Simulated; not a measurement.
Es XXXI, 69 electrons, occupied as [Xe] 4f14 5d1. All-electron calculation, Dirac Kohn-Sham, PBE, spin-unpolarised, spherical densities, point nucleus; open shells are shared between the two j in proportion to 2j + 1. Program: a radial shooting solver on a logarithmic mesh with Libxc functionals.

Spin-orbit splittings of the eigenvalues, e(l+1/2) - e(l-1/2), with zeta = 2 splitting/(2l+1) and mean radii in bohr:

2p: occ. 6; splitting (eV) 5559; zeta (eV) 3706; <r> j=l-1/2 0.04023; <r> j=l+1/2 0.05147
3p: occ. 6; splitting (eV) 1309; zeta (eV) 872.5; <r> j=l-1/2 0.1227; <r> j=l+1/2 0.1428
3d: occ. 10; splitting (eV) 253.3; zeta (eV) 101.3; <r> j=l-1/2 0.1225; <r> j=l+1/2 0.1283
4p: occ. 6; splitting (eV) 359.0; zeta (eV) 239.3; <r> j=l-1/2 0.2790; <r> j=l+1/2 0.3164
4d: occ. 10; splitting (eV) 64.68; zeta (eV) 25.87; <r> j=l-1/2 0.3093; <r> j=l+1/2 0.3199
4f: occ. 14; splitting (eV) 18.23; zeta (eV) 5.209; <r> j=l-1/2 0.3005; <r> j=l+1/2 0.3054
5p: occ. 6; splitting (eV) 110.3; zeta (eV) 73.53; <r> j=l-1/2 0.5582; <r> j=l+1/2 0.6164
5d: occ. 1; splitting (eV) 19.58; zeta (eV) 7.831; <r> j=l-1/2 0.6401; <r> j=l+1/2 0.6554
6p: occ. 0; splitting (eV) 47.53; zeta (eV) 31.68; <r> j=l-1/2 0.9513; <r> j=l+1/2 1.026

The calculation behind this took 0.19 s (wall time) on one thread (processor not recorded).
